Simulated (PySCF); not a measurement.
Dipole moment (D) of eight halogen compounds: PBE beside PBE0, computed with PySCF for isolated molecules in the bases named; differences from unrounded values. The eight are the first of their class met in an unordered collection, after screening for sound electronic states; none was chosen by its value, except that the dipole had to exceed 0.05 D. Each molecule has one DFT geometry for both levels.

```tsv
molecule	basis	PBE0	PBE	difference
1-bromocyclobutene (C₄H₅Br), SMILES BrC1=CCC1	def2-TZVP	1.78	1.71	-0.08
C4H4ClF, SMILES CC(Cl)=C=CF	def2-TZVP	2.04	1.92	-0.11
C₄H₆F₂, SMILES F[C@H]1C[C@@H](F)C1	def2-TZVP	1.73	1.61	-0.12
C4H6F2, SMILES F[C@H]1CC[C@@H]1F	def2-TZVP	2.24	2.10	-0.14
C₃H₄BrCl, SMILES C/C(Cl)=C\Br	def2-TZVP	0.80	0.78	-0.02
C5H7F, SMILES C[C@@H]1C=C[C@@H]1F	def2-TZVP	1.84	1.71	-0.13
C₄H₃ClF₂, SMILES CC(Cl)=C=C(F)F	def2-TZVP	2.06	1.90	-0.15
(1E)-1-chloro-1-fluorobuta-1,3-diene (C4H4ClF), SMILES C=C/C=C(/Cl)F	def2-TZVP	1.16	0.94	-0.22
```

PBE lies below PBE0 in 8 and above it in 0 of the eight; the mean signed difference is -0.12 and the largest -0.22 D.
